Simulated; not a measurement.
`CB[Te]C` + `[OH][SnH2][Br]` → `C[O][SnH2][Br]` + `CB[TeH]`  (substitution at a C–Te bond)

Computed with an electronic-structure code on PBE0-D4/def2-TZVP structures; ΔE is electronic, products minus reactants. CBS: MP2 limit from def2 TZ/QZ plus the TZ coupled-cluster correction, frozen cores. DFT in def2-TZVPP. def2 core potentials past Kr. For Br, Sn, Te outer-core shells are correlated without core-valence functions, which leaves a few kJ/mol of doubt a bond. Scalar relativity is left out up to krypton. One conformer a species, not always the lowest.

```json
{"species": "`CB[Te]C`", "PBE0 energy (Eh)": "-373.22141"}
{"species": "`[OH][SnH2][Br]`", "PBE0 energy (Eh)": "-2865.19637"}
{"species": "`C[O][SnH2][Br]`", "PBE0 energy (Eh)": "-2904.45388"}
{"species": "`CB[TeH]`", "PBE0 energy (Eh)": "-333.94071"}
```

Work out ΔE.

ΔE = (-2904.45388) + (-333.94071) − (-373.22141) − (-2865.19637) = 0.02319 Eh = +14.6 kcal/mol. CCSD(T)/CBS gives +16.0 kcal/mol.

Largest T1 diagnostic among the species: 0.013.

In def2-TZVPP, CCSD(T) changes the Hartree–Fock value by +3.6 kcal/mol (the triples alone add +0.6 kcal/mol) and MP2 changes it by +5.7 kcal/mol.

Wall-clock times of runs on species here (6 to 11 atoms): PBE0-D4/def2-TZVPP single point (4 runs), 2.5 to 3.2 s each; CCSD(T)/def2-TZVPP single point (4 runs), 32 s to 4.1 min each. They ran on 2 to 4 threads of Arm Neoverse V1 or Intel Xeon 6975P-C (where recorded). Some hosts were shared, and the program was a development build.
